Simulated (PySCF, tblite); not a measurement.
Isomers of C6H13NSi. All values are computed: GFN2-xTB (tblite) harmonic vibrations without scaling, gas phase. This tight-binding method is rough: wavenumbers can miss measured ones by several per cent, in bad cases by 10 to 20. Modes of hydrogen on silicon can be 10 to 20 % off. One conformer each.

Electronic energies: PBE0/pcSseg-1 single points on the GFN2-xTB geometries (PySCF, gas phase).

```
                 SMILES  electronic energy, lowest = 0 (kJ/mol)
 C=C1CC[C@H]([SiH2]N)C1                                     0.0
C=C[Si@@H]1C[C@H]1N(C)C                                   227.2
    C=C([SiH3])/C=N\CCC                                   169.4
 C/C=C/[C@H]1CC[SiH2]N1                                    11.9
       C#C[Si](C)(C)NCC                                    46.6
```

**Question.** How do GFN2-xTB zero-point energies change the relative energies?

**Answer.** 
| SMILES | ZPE (kJ/mol) | of it from modes above 1550 cm⁻¹ | electronic (kJ/mol) | with ZPE, lowest = 0 (kJ/mol) | lowest mode (cm⁻¹) | rings |
| --- | --- | --- | --- | --- | --- | --- |
| C=C1CC[C@H]([SiH2]N)C1 | 458.2 | 239.9 | 0.0 | 0.0 | 45 | 1 |
| C/C=C/[C@H]1CC[SiH2]N1 | 459.2 | 237.0 | 11.9 | 12.9 | 51 | 1 |
| C#C[Si](C)(C)NCC | 457.7 | 252.5 | 46.6 | 46.1 | 41 | 0 |
| C=C([SiH3])/C=N\CCC | 444.7 | 240.2 | 169.4 | 155.9 | 38 | 0 |
| C=C[Si@@H]1C[C@H]1N(C)C | 455.1 | 238.6 | 227.2 | 224.1 | 50 | 1 |

The zero-point energies span 14.5 kJ/mol, from `C=C([SiH3])/C=N\CCC` to `C/C=C/[C@H]1CC[SiH2]N1`. The order is unchanged.

**Question.** And how do the electronic energies of GFN2-xTB itself compare?

**Answer.** `C=C1CC[C@H]([SiH2]N)C1` 4.5; `C/C=C/[C@H]1CC[SiH2]N1` 0.0; `C#C[Si](C)(C)NCC` 187.5; `C=C([SiH3])/C=N\CCC` 147.2; `C=C[Si@@H]1C[C@H]1N(C)C` 281.8 kJ/mol, lowest = 0. Against the energies above, taken from the same isomer `C=C1CC[C@H]([SiH2]N)C1`, the largest difference is 136.4 kJ/mol.

**Question.** What do entropy and thermal enthalpy add at 298.15 K and 1 bar (rigid rotor, harmonic oscillator, one conformer each)?

**Answer.** 
```tsv
SMILES	point group	symmetry number	S (J/(mol K))	H − H(0) (kJ/mol)	ZPE + H − H(0) − TS (kJ/mol)
C=C1CC[C@H]([SiH2]N)C1	C1	1	409.0	28.79	365.0
C/C=C/[C@H]1CC[SiH2]N1	C1	1	405.3	28.46	366.8
C#C[Si](C)(C)NCC	C1	1	470.0	36.31	353.9
C=C([SiH3])/C=N\CCC	C1	1	441.0	31.98	345.2
C=C[Si@@H]1C[C@H]1N(C)C	C1	1	425.9	31.17	359.3
```

Wall time of the runs with 21 atoms in the input: PBE0/pcSseg-1 NMR shielding in PySCF (5 runs), 24 s to 2 min each. They ran on one thread of various AMD EPYC, Arm Neoverse and Intel Xeon processors. Each time covers all that its run computed. The hosts were shared with other jobs.
